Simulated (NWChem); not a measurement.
```
           SMILES            formula  geometry optimised at
-  --------------  -----------------  ---------------------
A  CN[SiH2][SiH3]            CH9NSi2    PBE-D3(BJ)/def2-SVP
B    O[Si](O)(F)F           SiH2O2F2          PBE0/def2-SVP
C       Cl[SiH2]C            CH5ClSi    PBE-D3(BJ)/def2-SVP
D        CO[Si]Br  CH3BrOSi, singlet    PBE-D3(BJ)/def2-SVP
```

### Question
Rank by dipole moment, lowest first, as NWChem gives it at M06-L/6-31G*. Flexible species stand in one conformer each, which need not be the lowest.

### Answer
B (0.36 D), A (1.49 D), D (2.00 D), C (2.34 D)
